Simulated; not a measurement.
A nudged elastic band was laid between two geometries of C₂H₄BS (8 atoms, charge -1, multiplicity 1).

All numbers below come from RKS BHLYP-D4/6-31G* in the program.

```json
{
 "movable images": "5",
 "climbing image": "yes",
 "spring": "5.0 eV/Å²",
 "optimiser": "quadratic models (default)",
 "start path": "through a guess of the saddle point",
 "force threshold": "0.05 eV/Å",
 "iteration limit": "60",
 "end points": "relaxed"
}
```

Image 0:

```xyz
8
Properties=species:S:1:pos:R:3
B -0.332 1.452 0.756
S 1.002 1.070 -0.310
C 1.310 -0.758 -0.476
C 0.175 -1.433 -0.693
H -1.004 0.611 1.272
H -0.540 2.604 1.013
H 0.226 -2.516 -0.798
H -0.838 -1.030 -0.763
```

Image 6:

```xyz
8
Properties=species:S:1:pos:R:3
B -0.332 1.452 0.756
S 1.001 1.070 -0.310
C 1.310 -0.758 -0.475
C 0.175 -1.433 -0.693
H -0.539 2.604 1.013
H -1.003 0.612 1.273
H 0.226 -2.517 -0.797
H -0.838 -1.030 -0.765
```

(1) Which bonds break or form, and what moves?

(2) Give the energies along the band, and the barrier.

(3) What is the geometry of the highest image?

(4) What are the harmonic wavenumbers there?

The band took 18 iterations and roughly 4 core-minutes.

Results:

(1) No bond is made or broken. The dihedral H6–B1–S2–C3 goes from 174 to -3°. The two ends are copies of one structure, up to a mirror image or an exchange of like atoms.

(2) The forces met the threshold. The highest image is number 3 of 0 to 6, 0.69 eV above the ends, which have the same energy within 2 meV. A vibrational analysis at the climbing image gives one clearly imaginary mode, 327i cm⁻¹: a first-order saddle point. Limits of this set-up: an anion without diffuse functions, the dipole of an ion depends on the origin.

```
image  path coordinate (Å)  energy (eV)  dihedral H6–B1–S2–C3 (°)
    0                 0.00         0.00                       174
    1                 0.99         0.18                      -164
    2                 1.98         0.55                      -129
    3                 2.96         0.69                       -83
    4                 3.61         0.46                       -52
    5                 4.26         0.11                       -23
    6                 4.90         0.00                        -3
```

(3) 
```xyz
8
Properties=species:S:1:pos:R:3
B -0.194 1.214 0.796
S 1.355 1.186 -0.101
C 1.146 -0.853 -0.091
C 0.029 -1.196 -0.752
H -0.227 1.333 1.992
H -1.256 1.155 0.246
H -0.144 -2.267 -0.852
H -0.709 -0.571 -1.239
```

(4) 327i, 136, 263, 299, 407, 692, 847, 868, 903, 1000, 1056, 1300, 1432, 1651, 2583, 2640, 3143, 3229 cm⁻¹.

Time of the run: 4.2 min on 1 thread of Arm Neoverse V1, with other jobs on the host, peak memory 0.14 GiB.
